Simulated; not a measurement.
def2 core potentials replace the inner electrons of In.

In19P19H44 rod of 8 cages (charge 0, multiplicity 1)

The numbers are results of PBE-D3(BJ)/def2-SVP, not measurements.

The HOMO is -4.62 eV, the dipole moment is 48.30 D and the LUMO comes out as -3.52 eV. The HOMO–LUMO gap comes out as 1.10 eV. The vertical ionisation energy (Delta-SCF) is 5.99 eV and the vertical electron affinity (Delta-SCF) comes out as 2.24 eV. The total energy comes out as -10120.4955 Ha.

Bonded distances (Å): In1–P2 2.592, In1–P3 2.520, In1–P4 2.711, In1–H39 1.739, P2–In5 2.707, P2–In7 2.510, P2–H40 1.436, P3–In6 2.705, P3–In8 2.520, P3–In9 2.601, P4–In10 2.509, P4–In11 2.593, P4–H41 1.436, In5–P12 2.528, In5–P19 2.584, In5–H42 1.741, In6–P12 2.610, In6–H43 1.744, In6–H44 1.744, In7–P13 2.510, In7–P14 2.691, In7–P20 2.562, In8–P13 2.592, In8–P15 2.711, In8–H45 1.739, In9–P16 2.727, In9–H46 1.743, In9–H47 1.743, In10–P14 2.582, In10–P15 2.509, In10–P21 2.671, In11–P16 2.520, In11–P22 2.721, In11–H48 1.738, P12–In17 2.528, P12–In23 2.663, P13–In17 2.707, P13–H49 1.436, P14–H50 1.432, P14–H51 1.432, P15–In18 2.592, P15–H52 1.436, P16–In18 2.520, P16–In25 2.588, In17–P27 2.584, In17–H53 1.741, In18–P28 2.721, In18–H54 1.738, P19–In24 2.540, P19–In29 2.687, P19–H55 1.435, P20–In24 2.743, P20–H56 1.434, P20–H57 1.434, P21–In26 2.592, P21–H58 1.431, P21–H59 1.431, P22–In26 2.520, P22–In30 2.576, P22–H60 1.436, In23–P31 2.630, In23–H61 1.747, In23–H62 1.747, In24–P27 2.540, In24–H63 1.738, In25–P32 2.760, In25–H64 1.739, In25–H65 1.739, In26–P28 2.520, In26–P35 2.638, P27–In33 2.687, P27–H66 1.435, P28–In34 2.576, P28–H67 1.436, In29–P31 2.600, In29–H68 1.745, In29–H69 1.749, In30–P32 2.545, In30–P36 2.713, In30–H70 1.733, P31–In33 2.600, P31–H71 1.437, P32–In34 2.545, P32–H72 1.436, In33–H73 1.745, In33–H74 1.749, In34–P38 2.713, In34–H75 1.733, P35–In37 2.623, P35–H76 1.431, P35–H77 1.431, P36–In37 2.590, P36–H78 1.433, P36–H79 1.433, In37–P38 2.590, In37–H80 1.728, P38–H81 1.433, P38–H82 1.433. Angles (°): P2–In1–P3 108.5, P2–In1–P4 107.4, P2–In1–H39 112.8, P3–In1–P4 102.8, P3–In1–H39 122.1, P4–In1–H39 101.6, In1–P2–In5 109.9, In1–P2–In7 113.3, In1–P2–H40 108.3, In5–P2–In7 107.2, In5–P2–H40 113.8, In7–P2–H40 104.3, In1–P3–In6 104.5, In1–P3–In8 118.7, In1–P3–In9 110.4, In6–P3–In8 104.4, In6–P3–In9 107.3, In8–P3–In9 110.5, In1–P4–In10 109.8, In1–P4–In11 108.4, In1–P4–H41 114.4, In10–P4–In11 111.9, In10–P4–H41 104.5, In11–P4–H41 107.8, P2–In5–P12 100.7, P2–In5–P19 107.9, P2–In5–H42 102.4, P12–In5–P19 110.0, P12–In5–H42 121.5, P19–In5–H42 112.5, P3–In6–P12 106.3, P3–In6–H43 102.0, P3–In6–H44 102.0, P12–In6–H43 108.1, P12–In6–H44 108.2, H43–In6–H44 128.0, P2–In7–P13 111.7, P2–In7–P14 106.5, P2–In7–P20 112.0, P13–In7–P14 106.6, P13–In7–P20 111.9, P14–In7–P20 107.7, P3–In8–P13 108.4, P3–In8–P15 102.8, P3–In8–H45 122.1, P13–In8–P15 107.4, P13–In8–H45 112.8, P15–In8–H45 101.5, P3–In9–P16 106.2, P3–In9–H46 109.3, P3–In9–H47 109.2, P16–In9–H46 100.5, P16–In9–H47 100.4, H46–In9–H47 128.4, P4–In10–P14 110.0, P4–In10–P15 111.6, P4–In10–P21 108.4, P14–In10–P15 109.9, P14–In10–P21 108.5, P15–In10–P21 108.4, P4–In11–P16 107.6, P4–In11–P22 106.5, P4–In11–H48 113.4, P16–In11–P22 104.3, P16–In11–H48 122.5, P22–In11–H48 100.8, In5–P12–In6 113.0, In5–P12–In17 116.7, In5–P12–In23 103.7, In6–P12–In17 112.8, In6–P12–In23 105.3, In17–P12–In23 103.7, In7–P13–In8 113.3, In7–P13–In17 107.2, In7–P13–H49 104.3, In8–P13–In17 110.0, In8–P13–H49 108.2, In17–P13–H49 113.8, In7–P14–In10 110.1, In7–P14–H50 115.6, In7–P14–H51 115.6, In10–P14–H50 108.2, In10–P14–H51 108.1, H50–P14–H51 98.4, In8–P15–In10 109.9, In8–P15–In18 108.3, In8–P15–H52 114.4, In10–P15–In18 111.9, In10–P15–H52 104.5, In18–P15–H52 107.8, In9–P16–In11 105.6, In9–P16–In18 105.9, In9–P16–In25 105.3, In11–P16–In18 118.4, In11–P16–In25 110.2, In18–P16–In25 110.2, P12–In17–P13 100.7, P12–In17–P27 110.1, P12–In17–H53 121.5, P13–In17–P27 107.9, P13–In17–H53 102.4, P27–In17–H53 112.4, P15–In18–P16 107.5, P15–In18–P28 106.5, P15–In18–H54 113.4, P16–In18–P28 104.3, P16–In18–H54 122.5, P28–In18–H54 100.8, In5–P19–In24 120.6, In5–P19–In29 109.5, In5–P19–H55 106.6, In24–P19–In29 106.2, In24–P19–H55 104.9, In29–P19–H55 108.5, In7–P20–In24 114.1, In7–P20–H56 105.2, In7–P20–H57 105.2, In24–P20–H56 116.5, In24–P20–H57 116.5, H56–P20–H57 97.3, In10–P21–In26 111.0, In10–P21–H58 114.4, In10–P21–H59 114.5, In26–P21–H58 108.8, In26–P21–H59 108.9, H58–P21–H59 98.5, In11–P22–In26 112.8, In11–P22–In30 109.4, In11–P22–H60 114.2, In26–P22–In30 109.7, In26–P22–H60 104.3, In30–P22–H60 106.1, P12–In23–P31 100.8, P12–In23–H61 105.5, P12–In23–H62 105.5, P31–In23–H61 108.0, P31–In23–H62 108.0, H61–In23–H62 126.1, P19–In24–P20 101.2, P19–In24–P27 103.8, P19–In24–H63 122.3, P20–In24–P27 101.1, P20–In24–H63 101.7, P27–In24–H63 122.3, P16–In25–P32 100.7, P16–In25–H64 110.8, P16–In25–H65 110.8, P32–In25–H64 99.3, P32–In25–H65 99.3, H64–In25–H65 129.8, P21–In26–P22 107.5, P21–In26–P28 107.5, P21–In26–P35 108.1, P22–In26–P28 110.0, P22–In26–P35 111.7, P28–In26–P35 111.7, In17–P27–In24 120.6, In17–P27–In33 109.4, In17–P27–H66 106.6, In24–P27–In33 106.3, In24–P27–H66 104.9, In33–P27–H66 108.5, In18–P28–In26 112.9, In18–P28–In34 109.4, In18–P28–H67 114.2, In26–P28–In34 109.7, In26–P28–H67 104.3, In34–P28–H67 106.1, P19–In29–P31 93.5, P19–In29–H68 104.7, P19–In29–H69 104.1, P31–In29–H68 111.9, P31–In29–H69 111.4, H68–In29–H69 125.4, P22–In30–P32 102.2, P22–In30–P36 104.1, P22–In30–H70 117.8, P32–In30–P36 107.6, P32–In30–H70 121.7, P36–In30–H70 101.9, In23–P31–In29 118.3, In23–P31–In33 118.3, In23–P31–H71 100.3, In29–P31–In33 114.4, In29–P31–H71 99.9, In33–P31–H71 99.9, In25–P32–In30 111.9, In25–P32–In34 111.8, In25–P32–H72 109.2, In30–P32–In34 117.4, In30–P32–H72 102.7, In34–P32–H72 102.7, P27–In33–P31 93.6, P27–In33–H73 104.7, P27–In33–H74 104.1, P31–In33–H73 111.9, P31–In33–H74 111.4, H73–In33–H74 125.4, P28–In34–P32 102.2, P28–In34–P38 104.1, P28–In34–H75 117.8, P32–In34–P38 107.7, P32–In34–H75 121.7, P38–In34–H75 101.9, In26–P35–In37 118.9, In26–P35–H76 110.0, In26–P35–H77 110.0, In37–P35–H76 109.0, In37–P35–H77 109.0, H76–P35–H77 97.9, In30–P36–In37 127.5, In30–P36–H78 110.5, In30–P36–H79 108.5, In37–P36–H78 105.7, In37–P36–H79 103.3, H78–P36–H79 96.7, P35–In37–P36 96.6, P35–In37–P38 96.6, P35–In37–H80 116.6, P36–In37–P38 96.4, P36–In37–H80 122.4, P38–In37–H80 122.4, In34–P38–In37 127.5, In34–P38–H81 110.5, In34–P38–H82 108.6, In37–P38–H81 105.7, In37–P38–H82 103.3, H81–P38–H82 96.7.
Charge 0, spin multiplicity 1.
